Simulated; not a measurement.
Values are calculated unless marked as measured or tabulated.
Al I, 13 electrons, occupied as [Ne] 3s2 3p1. Level of theory: non-relativistic Kohn-Sham, SOGGA, spin-polarised, spherical densities, point nucleus; open shells are filled with parallel spins first (a radial shooting solver on a logarithmic mesh with Libxc functionals).

Radial electron density D(r) = 4 pi r^2 rho(r):

r (bohr)  D(r) (e/bohr)    spin D(r)
0.007343         0.7840   -0.0000671
0.008345         0.9866   -0.0000842
0.009485          1.237    -0.000105
0.01078           1.545    -0.000131
0.01225           1.921    -0.000161
0.01393           2.376    -0.000198
0.01583           2.922    -0.000240
0.01799           3.569    -0.000289
0.02044           4.326    -0.000342
0.02324           5.198    -0.000399
0.02641           6.186    -0.000454
0.03002           7.280    -0.000501
0.03411           8.461    -0.000530
0.03877           9.695    -0.000524
0.04407           10.93    -0.000459
0.05008           12.11    -0.000302
0.05692           13.14  -0.00000615
0.0647            13.95     0.000488
0.07353           14.43      0.00126
0.08357           14.53      0.00240
0.09498           14.21      0.00401
0.108             13.48      0.00621
0.1227            12.44      0.00910
0.1395            11.21       0.0128
0.1585            10.02       0.0172
0.1801            9.079       0.0223
0.2047            8.579       0.0279
0.2327            8.632       0.0336
0.2645            9.228       0.0387
0.3006            10.22       0.0425
0.3416            11.33       0.0440
0.3883            12.25       0.0426
0.4413            12.67       0.0377
0.5016            12.40       0.0297
0.57              11.40       0.0195
0.6479            9.783      0.00900
0.7364            7.811     0.000935
0.8369            5.789     -0.00156
0.9512            4.003      0.00463
1.081             2.641       0.0220
1.229             1.765       0.0517
1.396             1.317       0.0942
1.587             1.174        0.148
1.804             1.184        0.208
2.05              1.218        0.264
2.33              1.193        0.306
2.648             1.082        0.325
3.01             0.8980        0.314
3.421            0.6785        0.276
3.888            0.4662        0.219
4.419            0.2918        0.157
5.023            0.1671        0.103
5.709           0.08802       0.0615
6.488           0.04282       0.0335
7.374           0.01911       0.0164
8.381          0.007659      0.00700
9.525          0.002692      0.00256
10.83         0.0008120     0.000792
12.3          0.0002057     0.000203

D(r) has 3 maxima, at r = 0.0809, 0.448, 2.10 bohr, and minima at 0.217, 1.65 bohr, inside which lie 2.21, 10.36 electrons.

Time and hardware: the run behind this took 0.17 s of wall time on one thread (processor not recorded).
